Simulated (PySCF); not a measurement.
Geometry:
```
atom   x (Å)   y (Å)   z (Å)
  C1   2.977   0.308   1.001
  N2   2.609   0.104  -0.376
  C3   3.692  -0.295  -1.233
 Si4   1.060   0.618  -0.959
  N5  -0.170  -0.014   0.088
  C6  -0.205  -1.424   0.391
  C7  -1.325   0.751   0.495
  C8  -2.605   0.421  -0.241
  C9  -3.518  -0.662   0.255
 C10  -3.927   0.776   0.371
 H11   3.712   1.128   1.130
 H12   3.427  -0.605   1.435
 H13   2.086   0.551   1.599
 H14   3.330  -0.473  -2.257
 H15   4.495   0.467  -1.291
 H16   4.160  -1.233  -0.876
 H17   1.038   0.132  -2.378
 H18   0.804   2.096  -0.954
 H19  -0.433  -1.592   1.461
 H20  -0.958  -1.981  -0.198
 H21   0.781  -1.870   0.191
 H22  -1.098   1.821   0.354
 H23  -1.501   0.610   1.582
 H24  -2.528   0.529  -1.329
 H25  -4.026  -1.294  -0.478
 H26  -3.233  -1.185   1.173
 H27  -4.719   1.149  -0.283
 H28  -3.920   1.231   1.366
```

Geometry: PBE0-D3(BJ)/def2-SVP; GIAO absolute shieldings from PySCF 2.14, gas phase, non-relativistic, averaged over equivalent atoms.

At PBE0/pcSseg-1 (267 basis functions, 95 s wall time on 1 thread of an Arm Neoverse V1, shared host):
```csv
atoms,σ (ppm)
C7,124.9
C1/C3,146.7
C6,149.9
C8,171.3
C9/C10,180.0
N5,219.3
N2,239.9
Si4,372.9
H17/H18,26.50
H22/H23,28.64
H19/H20/H21,28.73
H11/H12/H13/H14/H15/H16,28.79
H25/H27,30.84
H24,30.98
H26/H28,31.28
```

Predict the values at HF/pcSseg-1 on the same geometry.

## Answers


```
                  atoms  σ at HF/pcSseg-1  change
                     C7             139.2   +14.3
                  C1/C3             156.6    +9.9
                     C6             159.7    +9.8
                     C8             182.4   +11.1
                 C9/C10             189.7    +9.7
                     N5             245.2   +25.9
                     N2             262.8   +22.9
                    Si4             416.4   +43.5
                H17/H18             27.55   +1.05
                H22/H23             29.42   +0.78
            H19/H20/H21             29.34   +0.61
H11/H12/H13/H14/H15/H16             29.36   +0.57
                H25/H27             31.30   +0.46
                    H24             31.53   +0.55
                H26/H28             31.73   +0.45
```

The largest change is at Si4 (silicon bonded to 2 N, 2 H). Cost: 267 basis functions, 44 s wall time on 1 thread of an Arm Neoverse V1, shared host. The order of the carbon signals is the same at both levels.
